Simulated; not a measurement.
Question: Isoelectronic series with 13 electrons, all held in the configuration [Ne] 3s2 3p1, which need not be the ground one along the series. All-electron calculation, scalar-relativistic Kohn-Sham, r2SCAN, spin-unpolarised, spherical densities, finite nucleus; meta-GGA in the generalised Kohn-Sham scheme; Fermi nuclear charge, rms radius of each element as measured or else 0.836 A^(1/3) + 0.57 fm. Program: a radial shooting solver on a logarithmic mesh with Libxc functionals. Total energies (hartree) and orbital eigenvalues (eV):

ion    E (hartree)         3p         3s         2p         2s
Al      -242.78168    -2.6552    -7.9761   -71.4908  -111.7955
Ar5+    -521.33355   -81.7335   -99.1321  -323.4427  -392.3737
V10+    -910.61813  -240.4839  -270.2152  -750.9107  -851.4295
Ni15+  -1411.90537  -476.4814  -519.5797  -1351.637  -1488.327
As20+  -2027.06791  -789.8024  -848.0485  -2126.493  -2306.395
Tc30+  -3609.08218  -1651.061  -1748.855  -4205.813  -4507.011
Cd35+  -4582.34782  -2200.951  -2325.735  -5515.120  -5903.584
I40+   -5682.45289  -2831.995  -2990.846  -7008.161  -7509.671
Ce45+   -6914.3206  -3545.680  -3747.888  -8688.461  -9336.635
Eu50+   -8283.7306  -4343.698  -4601.286  -10560.00  -11398.10
Er55+   -9797.5712  -5227.953  -5556.355  -12627.21  -13710.59
Ta60+  -11463.9636  -6200.572  -6619.464  -14895.01  -16293.98
Pt65+  -13292.5752  -7263.919  -7798.283  -17368.83  -19172.50
Bi70+  -15294.9323  -8420.611  -9102.086  -20054.62  -22375.68
Ra75+  -17484.6823  -9673.537  -10542.07  -22958.91  -25939.51
Np80+  -19879.6139  -11025.86  -12132.59  -26088.75  -29911.07
Cf85+  -22499.9127  -12481.07  -13890.70  -29451.90  -34346.59
Lr90+  -25371.8494  -14042.99  -15838.41  -33056.75  -39320.00
Hs95+  -28529.9712  -15715.78  -18004.58  -36912.29  -44930.11

Estimate the row of Sr25+.

Answer: E (hartree) -2758.48920; 3p -1181.040; 3s -1257.134; 2p -3077.154; 2s -3310.531.

Cost: 20 timed runs behind this needed 0.05 to 0.06 s of wall time each (median 0.05 s), on one thread (processor not recorded).
